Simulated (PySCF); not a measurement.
Excitations are Tamm–Dancoff values on a coarser integration grid. The basis has no diffuse functions, so Rydberg states are missing or too high.

Z-matrix (Å, degrees):
```
Si
C 1 1.7061
H 2 1.0886 1 115.71
C 2 1.4951 3 115.72 1 179.98
H 4 1.0925 2 112.48 3 179.77
H 4 1.0958 5 107.30 2 122.89
H 4 1.0958 5 107.30 6 114.22
H 1 1.4810 2 119.59 3 -0.01
C 1 1.8625 8 115.20 2 179.98
H 9 1.0913 1 110.30 8 -179.94
H 9 1.0926 10 108.38 1 -121.69
H 9 1.0926 10 108.38 11 -116.61
```
Charge 0, multiplicity 1.

Estimate the T1 excitation (TDA), LUMO and S1–T1 gap (TDA) that PBE0-D3(BJ)/def2-TZVP run with PySCF 2.14.0 returns for this input.


```
Property                Value
-------------------  --------
T1 excitation (TDA)   2.64 eV
LUMO                 -0.48 eV
S1–T1 gap (TDA)       2.80 eV
```
